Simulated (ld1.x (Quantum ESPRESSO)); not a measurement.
## Pseudopotential generation for oxygen: PAW, PBE, scalar-relativistic.

ld1.x (Quantum ESPRESSO) 7.5 input, shortened:

```
&input
   title='O', zed=8., rel=1, dft='PBE', iswitch=3,
   config='[He] 2s2 2p4 3d-2'
 /
 &inputp
   pseudotype=3, lpaw=.true., tm=.true., lloc=-1, rcloc=0.70,
   nlcc=.true., new_core_ps=.true., rcore=0.80,
   which_augfun='GAUSS', rmatch_augfun=0.70
 /
6
2S  1  0   2.00   0.00  0.80  0.95  0.0
2S  1  0   0.00  -0.70  0.80  0.95  0.0
2P  2  1   4.00   0.00  1.00  1.05  0.0
2P  2  1   0.00   2.10  1.00  1.05  0.0
3D  3  2  -2.00   0.10  1.05  1.15  0.0
3D  3  2  -2.00   1.95  1.05  1.15  0.0
 &test
   configts(1)='2s2 2p4'
 /
```

All-electron outer shells of the reference configuration (PBE, scalar-relativistic, ld1.x):

```json
{"shell": "1s", "level (eV)": "-514.70", "outermost node (bohr)": "–", "outermost maximum (bohr)": "0.13"}
{"shell": "2s", "level (eV)": "-23.96", "outermost node (bohr)": "0.28", "outermost maximum (bohr)": "0.87"}
{"shell": "2p", "level (eV)": "-9.03", "outermost node (bohr)": "–", "outermost maximum (bohr)": "0.82"}
```

**Question.** Does the generator finish with these settings?

**Answer.** Yes, a potential is produced and its reference levels are reproduced.

**Question.** Is the overlap operator S = 1 + Σ q|β⟩⟨β| positive definite (Bessel basis up to 400 Ry)?

**Answer.** No: its lowest eigenvalue is -169.169, in the d channel, so the generalised eigenproblem breaks down once the basis is large enough.

Its largest configuration-test error is -3.1 meV (2s2 2p2). Test run stopped at test 3 of 7 (negative rho).

The ghost test of this file was not conclusive. Its overlap operator is not positive definite in a basis up to 400 Ry (lowest eigenvalue d -169.17), so the file is unfit for use: the generalised eigenproblem breaks down once the basis is large enough, and its test numbers describe a broken file.

Run time: the run behind this took 0.72 s of wall time on one thread (processor not recorded).
